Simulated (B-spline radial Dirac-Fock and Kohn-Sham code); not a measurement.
# Cf⁺: input and output of one calculation

ΔSCF core binding energies without Breit or QED terms, calculated with a radial finite-basis atomic code. Keys: rel is the Hamiltonian (dirac, or spin-free x2c and nr, where L3 and M5 stand for the whole 2p and 3d shells), method is hf or an exchange,correlation pair (spin-unpolarised, also for the hole states), nuc the nuclear model, radius_factor scales its radius, rmax is the box in bohr, h the logarithmic mesh step, order the B-spline order, points the quadrature points per cell, c_factor scales the speed of light, and damp, ndamp, maxit and tol steer the iteration. The run stops when the commutator error falls below 10·tol·max(1, Z/10), or the numerical noise floor, and the energy has settled to about 1e-8 Ha; the virial ratio is −V/T.

Input (task.json):

```json
{"items": [{"Z": 98, "q": 1, "cfg": [[1, 0, 2], [2, 0, 2], [2, 1, 6], [3, 0, 2], [3, 1, 6], [3, 2, 10], [4, 0, 2], [4, 1, 6], [4, 2, 10], [4, 3, 14], [5, 0, 2], [5, 1, 6], [5, 2, 10], [5, 3, 10], [6, 0, 2], [6, 1, 6], [7, 0, 1]], "A": 251, "rrms": 5.8435, "do": "settings", "holes": ["K", "L3", "M5"],
  "settings": [{"rel": "dirac", "method": "hf", "nuc": "fermi", "radius_factor": 1.0, "rmax": 45.0, "h": 0.3, "order": 8, "points": 10, "c_factor": 1.0, "maxit": 60, "damp": 0.5, "ndamp": 3, "tol": 1e-08}]}]}
```

Command: `python xray2_run.py task.json out`

Ground-state iterations:

```
iter   energy (Ha)        error
   1   -33045.19623134  4.70e+00
   2   -33052.48264143  6.40e-01
   3   -33058.74107587  1.59e-01
   4   -33059.12373717  5.08e-02
   5   -33059.18080936  2.82e-02
   6   -33059.18572923  2.22e-03
   7   -33059.18580772  6.02e-04
   8   -33059.18581555  6.03e-04
   9   -33059.18582247  3.97e-05
  10   -33059.18582256  7.73e-06
  11   -33059.18582256  7.25e-07
```

The ground state converged in 11 iterations, with total energy -33059.18582 Ha, virial ratio 1.78842 and highest orbital energy -11.32 eV. ΔSCF binding energies: K (1s) 135868.3 eV, L3 (2p3/2) 19989.2 eV, M5 (3d5/2) 4267.8 eV.
